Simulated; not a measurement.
Reactions of C₄H₁₁NSi, SMILES `C=C[SiH](N)CC`.

Computed with an electronic-structure code on PBE0-D4/def2-TZVP structures; ΔE is electronic, products minus reactants. CCSD(T)/CBS adds triple-zeta CCSD(T) − MP2 to the extrapolated MP2 energy (def2 sets, frozen cores). This one scheme is used for every species. DFT in def2-TZVPP. For Ge outer-core shells are correlated without core-valence functions, which leaves a few kJ/mol of doubt a bond. Scalar relativity is left out up to krypton. Each species was taken in one conformer, which may not be the lowest.

```csv
reaction,r2SCAN-D4 (kJ/mol),CCSD/CBS(def2) (kJ/mol),PBE0-D4 (kJ/mol),MP2/CBS(def2) (kJ/mol),CCSD(T)/CBS(def2) (kJ/mol)
`C=C[SiH](N)CC` + `B[NH][GeH3]` → `B[N]([GeH3])C=C` + `CC[SiH2]N`,39,44,39,41,43
`C=C[SiH](N)CC` + SiH₄ → `C=C[SiH2]N` + `CC[SiH3]`,6,6,6,7,7
`C=C[SiH](N)CC` + `O=CO` → `CCOC=O` + `C=C[SiH2]N`,63,65,67,72,65
`C=C[SiH](N)CC` + `C#CCO` → `C#CCOC=C` + `CC[SiH2]N`,46,57,50,58,56
`C=C[SiH](N)CC` + `N[SiH]` → `CC[Si]N` + `C=C[SiH2]N`,2,4,3,2,4
```

Largest T1 diagnostic: 0.016, for `O=CO`.

Wall times of runs on species here: PBE0-D4/def2-TZVP vibrational analysis (10 runs), 9 s to 5.3 min each. They ran on 2 to 4 threads of various AMD EPYC and Arm Neoverse processors (where recorded). Some shared hosts; development build.
